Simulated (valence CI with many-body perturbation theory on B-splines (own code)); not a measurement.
Fm²⁷⁺: input, log and results

Computed by configuration interaction combined with many-body perturbation theory (CI+MBPT): five valence electrons over a frozen Dirac-Fock core [Xe] 4f14, a basis of 7 s, 7 p, 2 d, 2 f functions for each j, with the one-electron correlation potential Σ1 (screened to all orders), the two-electron term Σ2, the three-electron term Σ3, Breit, model QED; selected single and double excitations, second order for the rest, scaled by the run's own slope (own B-spline code, finite nucleus).

Command, and the settings that its task file holds:

```sh
python run_cv.py task.json out
```

```
atom Fm  Z=100  mass_number=257  rms_radius_fm=5.8852
core [Xe] 4f14
valence 5d5
avg = 1
basis = S
breit = 1
cap = 10000
capref = 1200
cscale = 1
de = 0.0
dress = 0
eps = 2e-08
extrap = 1
h = 0.27
hh = 1
l2 = 3
lcore = 6
maxit = 60
n2 = 5
natural = 1
nlev = 21
nno = [4, 4, 0, 0, 0]
nroot = 26
nsp = [3, 3, 2, 2, 0]
pt2 = 1
qed = 1
rpa = 1
s1 = 1
s2 = 1
s3 = 1
screen = 1
tol = 2e-05
whole = 1
```

It took 46 s on 1 thread of Arm Neoverse V1 (shared host).

Log. The first blocks belong to the next ion, which gives the ionisation energy. Fields: 2J, parity (1 odd), roots, reference size, generating configurations, candidates as configurations/state functions, variational space P, stored matrix elements, Davidson steps; e2 is the range of second-order energies in hartree. The first line gives the box (bohr), its intervals, the orbitals and the steps of their self-consistent field. Window is the range of levels sought, series limit the energy at which the first omitted orbital would enter, core excitation an estimate of the first excitation out of the core, left out the lowest levels not solved, and shifts from estimates the range by which levels moved from their first estimate, all in cm⁻¹.

```
rmax 6.7 intervals 59 orbitals 29 references ['5d5', '5d4 5f', '5d4 6s', '5d4 6p', '5d3 5f2'] scf 5 t 1.6
2J=0 par=0 roots 2 ref 7 generators 4 cand 639/983 P 356/533 nnz 0 it 0
2J=0 par=0 roots 2 ref 7 generators 11 cand 2129/3844 P 514/805 nnz 0 it 0
   second order: generators 12 cand 2264/4140 e2 -0.00000 -0.00000
reference levels 446, estimated 32, window 324415 1/cm; series limit 3739240, core excitation 983166
2J=5 par=0 roots 7 ref 24 generators 11 cand 2775/52682 P 385/3519 nnz 2.7e+06 it 4
2J=5 par=0 roots 7 ref 24 generators 13 cand 2676/51682 P 704/7214 nnz 8.7e+06 it 6
   second order: generators 19 cand 4117/86857 e2 -0.00004 -0.00002
2J=7 par=0 roots 6 ref 20 generators 9 cand 2757/55171 P 337/3525 nnz 2.9e+06 it 4
2J=7 par=0 roots 6 ref 20 generators 12 cand 2665/54165 P 649/7017 nnz 8.8e+06 it 5
   second order: generators 15 cand 3620/76984 e2 -0.00003 -0.00002
2J=3 par=0 roots 5 ref 19 generators 8 cand 2740/41103 P 470/3496 nnz 2.5e+06 it 5
2J=3 par=0 roots 5 ref 19 generators 9 cand 2603/40108 P 742/6237 nnz 6.2e+06 it 7
   second order: generators 15 cand 3489/55282 e2 -0.00003 -0.00002
2J=11 par=0 roots 3 ref 7 generators 8 cand 2598/40137 P 388/2867 nnz 2e+06 it 4
2J=11 par=0 roots 3 ref 7 generators 11 cand 2480/39365 P 516/3854 nnz 3.1e+06 it 4
   second order: generators 13 cand 3002/56697 e2 -0.00002 -0.00002
2J=9 par=0 roots 4 ref 14 generators 7 cand 2661/49982 P 421/3506 nnz 2.7e+06 it 5
2J=9 par=0 roots 4 ref 14 generators 10 cand 2531/48985 P 598/5609 nnz 5.9e+06 it 6
   second order: generators 11 cand 2354/46882 e2 -0.00003 -0.00002
2J=1 par=0 roots 3 ref 13 generators 7 cand 2706/22483 P 453/2235 nnz 0 it 4
2J=1 par=0 roots 3 ref 13 generators 10 cand 2584/21850 P 689/3871 nnz 2.3e+06 it 5
   second order: generators 15 cand 3506/30155 e2 -0.00002 -0.00001
2J=13 par=0 roots 1 ref 3 generators 2 cand 1446/20307 P 266/1488 nnz 0 it 4
2J=13 par=0 roots 1 ref 3 generators 5 cand 2298/28519 P 363/2012 nnz 0 it 5
   second order: generators 6 cand 2201/27995 e2 -0.00002 -0.00002
left out: unestimated 473914, estimated 429817, shifts from estimates -61 to 49
operators 4.7
```

The Davidson iterations converged.

The last digits are not significant, and no measured levels were compared; by estimate large intervals hold to a few tenths of a per cent, small ones and those within an open d or f shell to about a per cent. Only levels of the ground parity were solved; by the run's estimate the other parity begins above the list, which can be wrong where configurations are misplaced.

- Valence energy: -159.9003 hartree
- Ionisation energy: 783.4 eV (NIST: 782 ± 4 eV (theoretical))
- Reference configurations for the orbitals: 5d5, 5d4 5f, 5d4 6s, 5d4 6p, 5d3 5f2
- Radial orbitals: 29
- Box radius: 6.73 bohr
- Largest variational space: 7214
- Lowest levels: (5d3/2^4 5d5/2) J=5/2 0.0, (5d3/2^3 5d5/2^2) J=5/2 [a] 119650, (5d3/2^3 5d5/2^2) J=7/2 [a] 145440, (5d3/2^3 5d5/2^2) J=3/2 [a] 148390, (5d3/2^3 5d5/2^2) J=11/2 151670, (5d3/2^3 5d5/2^2) J=9/2 160580, (5d3/2^3 5d5/2^2) J=5/2 [b] 167330, (5d3/2^3 5d5/2^2) J=1/2 173880, (5d3/2^3 5d5/2^2) J=7/2 [b] 176790, (5d3/2^3 5d5/2^2) J=3/2 [b] 211540, (5d3/2^2 5d5/2^3) J=5/2 [a] 263480, (5d3/2^2 5d5/2^3) J=7/2 [a] 282130, (5d3/2^2 5d5/2^3) J=11/2 286310, (5d3/2^2 5d5/2^3) J=9/2 [a] 289160 cm⁻¹

Levels are named by their leading jj configuration (3d3/2^4 stands for four electrons in 3d with j = 3/2), which in mixed levels can hold well under half, so a name can repeat and another be missing. Letters in brackets count levels of one name in rising energy.
